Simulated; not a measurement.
Harmonic frequencies (cm⁻¹) at PBE0-D4/def2-TZVP from the program: 185, 203, 237, 382, 487, 510, 538, 580, 582, 727, 862, 976, 1004, 1072, 1161, 1211, 1306, 1364, 1515, 1946, 2521, 2599, 3093, 3681.

**Question.** Which molecule is it?
A. `BCB`
B. `F[SiH2][S][AlH2]`
C. `NC1(F)O[SiH2]1`
D. `B[C]1=C[NH][AlH]1`

**Answer.** D.

Wall-clock times of runs on species here: PBE0-D4/def2-TZVP vibrational analysis (4 runs), 60 s to 3.3 min each. They ran on 2 threads of Arm Neoverse V1 or Arm Neoverse V2. Shared hosts; development build.
